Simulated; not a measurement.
Harmonic frequencies (cm⁻¹) at PBE0-D4/def2-TZVP from the program: 25, 32, 50, 62, 123, 127, 222, 384, 416, 474, 499, 548, 564, 664, 727, 973, 981, 1010, 1346, 1474, 1476, 1863, 1866, 1941, 3068, 3156, 3164.

Each molecule was computed in one conformer, which needn't be the lowest.

Q: Which molecule is it?
A. `C=N[BH][AlH][NH2]`
B. `C[S][AlH][O][InH2]`
C. `B[O][AlH][CH3]`
D. `BOC=C`

A: B.

Wall times of runs on species here: PBE0-D4/def2-TZVP vibrational analysis (4 runs), 33 s to 3 min each. They ran on 2 to 4 threads of Arm Neoverse V1 or Intel Xeon at 2.6 GHz (where recorded). Some shared hosts; development build.
